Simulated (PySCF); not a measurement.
Positional isomers: quinoline boryl. Gas-phase values, no solvent. One relaxed conformer stands for each flexible species; it need not be the lowest. Strings in code marks are SMILES.

Level of theory: M06-2X/def2-TZVP // B3LYP-D3(BJ)/def2-SVP (PySCF 2.14.0). 

```json
[
 {"species": "`Bc1ccc2ncccc2c1`", "S1 oscillator strength": "0.024", "HOMO (eV)": "-8.06"},
 {"species": "`Bc1cccc2cccnc12`", "S1 oscillator strength": "0.001", "HOMO (eV)": "…"},
 {"species": "`Bc1cccc2ncccc12`", "S1 oscillator strength": "0.002", "HOMO (eV)": "-8.13"},
 {"species": "`Bc1cnc2ccccc2c1`", "S1 oscillator strength": "…", "HOMO (eV)": "-8.07"}
]
```

Question: Fill in the missing entries.

Answer: 
- `Bc1cccc2cccnc12`, HOMO (eV): -8.10
- `Bc1cnc2ccccc2c1`, S1 oscillator strength: 0.001
